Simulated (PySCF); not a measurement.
Species: C7H8P2.
Z-matrix (Å and degrees, PBE0-D3(BJ)/def2-SVP geometry), rows numbered from 1:
```
P 
P   1  2.0262
C   2  1.8779  1  100.18
C   3  1.5036  2  108.52  1   111.22
C   4  1.4007  3  120.39  2   -87.63
C   5  1.3921  4  120.70  3   178.36
C   6  1.3946  5  120.20  4    -0.57
C   7  1.3936  6  119.62  5    -0.03
C   8  1.3932  7  120.09  6     0.22
H   1  1.4343  2   93.74  3  -178.06
H   3  1.1007  2  110.73  1   -11.31
H   3  1.1015  2  107.37  1  -129.22
H   5  1.0937  4  119.31  3    -1.46
H   6  1.0927  5  119.72  4   179.50
H   7  1.0924  6  120.19  5  -179.94
H   8  1.0927  7  120.14  6  -179.94
H   9  1.0936  4  119.42  3     2.15
```

The closed-shell ground state was solved at several levels (PySCF, density fitting, gas phase, non-relativistic).

```
            level  basis functions  total energy (Eh)  HOMO (eV)  LUMO (eV)  gap (eV)  dipole (D)
    PBE0/pcSseg-1              207          -953.6006      -6.97      -2.70      4.27        0.88
wB97X-D/def2-SVPD              252          -953.7487      -8.67      -0.94      7.73        0.92
```

Q: Estimate the row for CAM-B3LYP/pcSseg-1, a basis of 207 functions; the other rows only guide the guess.

A: Total energy -954.0411 Eh, HOMO -8.12 eV, LUMO -1.60 eV, gap 6.52 eV, dipole 0.80 D.

Q: Over all these levels, which gives the widest orbital gap and which the narrowest?

A: wB97X-D/def2-SVPD (range-separated hybrid) has the widest, 7.73 eV, and PBE0/pcSseg-1 (global hybrid, 25 % exact exchange) the narrowest, 4.27 eV. Functional and basis both differ between the two, so the spread mixes both effects.

Q: How far do the dipole and the HOMO energy spread over the levels?

A: The dipole runs from 0.80 to 0.92 D (mean 0.87 D) and the HOMO from -8.67 to -6.97 eV.

One conformer stands for the species.

wB97X-D is run here without its empirical dispersion term; that term would change no orbital, density or response property at a fixed geometry.

Wall times with 17 atoms in the input: PBE0/pcSseg-1 NMR shielding, 41 s; CAM-B3LYP/pcSseg-1 NMR shielding, 46 s; TDDFT wB97X-D/def2-SVPD, 8.5 min. They ran on one thread of Arm Neoverse V1. This isn't a like-for-like benchmark. The hosts were shared with other jobs, which can slow a run.
